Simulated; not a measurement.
Geometry optimisation, RKS PBE0-D4/STO-3G.

Input:

```yaml
crystal:
  periodic: [false, false, false]
  atoms:
    - { symbol: O, position_ang: [0.7546, -2.7051, 0.7113] }
    - { symbol: C, position_ang: [1.2859, -1.4126, 0.972] }
    - { symbol: "N", position_ang: [0.3551, -0.363, 0.5514] }
    - { symbol: Si, position_ang: [0.195, 0.0953, -1.0519] }
    - { symbol: "N", position_ang: [-0.5267, 1.6333, -0.9086] }
    - { symbol: P, position_ang: [-2.1699, 1.6795, -0.4309] }
    - { symbol: H, position_ang: [-0.2101, -2.5151, 0.8924] }
    - { symbol: H, position_ang: [1.4917, -1.3372, 2.0477] }
    - { symbol: H, position_ang: [2.2754, -1.3306, 0.5324] }
    - { symbol: H, position_ang: [0.682, 0.4998, 1.0398] }
    - { symbol: H, position_ang: [-0.8069, -0.8476, -1.7108] }
    - { symbol: H, position_ang: [1.4491, 0.2317, -1.6948] }
    - { symbol: H, position_ang: [-0.4583, 2.1417, -1.7992] }
    - { symbol: H, position_ang: [-2.0671, 1.1737, 0.9092] }
    - { symbol: H, position_ang: [-2.2715, 3.0056, -0.0305] }
basis:
  gaussian: { orbitals: STO-3G }
hamiltonian:
  xc: pbe0
  dispersion: d4
relax:
  f_tol: 0.02
  max_steps: 40
```

Launched with:

```bash
$ dft run input.yaml --threads 1 --pin off --max-ram 2048MiB --backend cpu --events-out ev --progress --plain --runs-dir out
```

Task: Where does it end, and by what steps?

Result: It did not converge within its limit. Limits of this set-up: minimal basis. After 39 steps the energy has fallen by 1.062 eV; H15 moved furthest, 2.81 Å.

```tsv
step	energy less start (eV)	largest force component (eV/Å)	accepted
0	0.0000	3.296	yes
2	-0.7582	0.363	yes
4	-0.7886	0.084	yes
6	-0.7943	0.087	yes
8	-0.8003	0.111	yes
10	-0.8059	0.212	yes
12	-0.8121	0.273	yes
14	-0.8207	0.360	yes
16	-0.8315	0.529	yes
18	-0.8598	0.227	yes
20	-0.8753	0.421	no
22	-0.8941	0.203	yes
24	-0.9046	0.112	yes
26	-0.9159	0.280	yes
28	-0.9285	0.095	yes
30	-0.9365	0.190	yes
32	-0.9509	0.280	yes
34	-0.9668	0.331	yes
36	-0.9869	0.410	yes
38	-1.0192	0.498	yes
39	-1.0618	0.545	yes
```

```xyz
15
Properties=species:S:1:pos:R:3
O -0.426 -1.261 1.631
C 0.891 -1.328 0.955
N 1.294 -0.110 0.244
Si 0.566 0.436 -1.235
N -0.773 1.517 -1.060
P -2.313 1.174 -0.301
H -0.264 -0.495 2.309
H 1.703 -1.596 1.679
H 0.778 -2.181 0.234
H 1.870 0.528 0.826
H 0.106 -0.775 -1.878
H 1.572 1.147 -1.994
H -0.564 2.527 -1.081
H -2.609 0.016 -1.069
H -1.852 0.347 0.770
```

Time of the run: 3.3 min on 1 thread of Intel(R) Xeon(R) Platinum 8259CL CPU @ 2.50GHz (Skylake/Cascade Lake), on a shared host, peak memory 0.2 GiB.
